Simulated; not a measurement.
input.yaml

```yaml
crystal:
  periodic: [false, false, false]
  atoms:
    - { symbol: B, position_ang: [0.0, 0.0, 0.0] }
    - { symbol: "N", position_ang: [0.0, 0.0, 1.9] }
    - { symbol: H, position_ang: [-0.877, -0.2713, 2.43] }
    - { symbol: H, position_ang: [0.877, 0.2713, 2.43] }
    - { symbol: F, position_ang: [1.1431, 0.0, -0.66] }
    - { symbol: C, position_ang: [-1.3856, 0.0, -0.8] }
    - { symbol: H, position_ang: [-1.9458, -0.9305, -0.5708] }
    - { symbol: H, position_ang: [-1.9898, 0.8797, -0.4946] }
    - { symbol: H, position_ang: [-1.1839, 0.0508, -1.8903] }
    - { symbol: H, position_ang: [0.3134, -1.3788, 0.4698] }
    - { symbol: H, position_ang: [0.258, -1.135, 1.3606] }
basis:
  gaussian: { orbitals: def2-SVP }
hamiltonian:
  xc: b3lyp
  dispersion: d4
relax:
  f_tol: 0.15
  max_steps: 25
  restrain:
    - { distance: [0, 9], at: 2.39, k: 30.0 }
    - { distance: [10, 1], at: 2.26, k: 30.0 }
    - { distance: [0, 1], at: 1.55, k: 30.0 }
    - { distance: [10, 9], at: 0.66, k: 30.0 }
```

Launched with:

```bash
$ dft run input.yaml --threads 2 --pin off --max-ram 3072MiB --backend cpu --events-out ev --progress --plain --runs-dir out
```

Hardware: 2 threads of Intel(R) Xeon(R) Platinum 8488C (Sapphire Rapids), with other jobs on the host.

Task: Roughly how long does this run take, and how much memory?

Result: 19 s, with a peak of 0.19 GiB, for 10 ionic steps.
